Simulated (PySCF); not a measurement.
Level of theory: B3LYP-D3(BJ)/def2-TZVP run with PySCF 2.14.0. All species are isolated molecules in the gas phase. One relaxed conformer stands for a flexible species; it need not be the lowest. B3LYP has the VWN-RPA correlation part, as in Gaussian. Excitations are Tamm–Dancoff values on a coarser integration grid. The basis has no diffuse functions, so Rydberg states are missing or too high.

Reference species (SMILES): `C#CCN` (neutral, multiplicity 1).

* **HOMO–LUMO gap**: 7.37 eV
* **T1 excitation (TDA)**: 5.36 eV

Changed species: `N(C=C)=C` (C–C–N–C torsion 180°).

What does the change do to the HOMO–LUMO gap and T1 excitation (TDA)?

the HOMO–LUMO gap falls by 1.71 eV, to 5.66 eV; the T1 excitation (TDA) falls by 2.01 eV, to 3.35 eV.
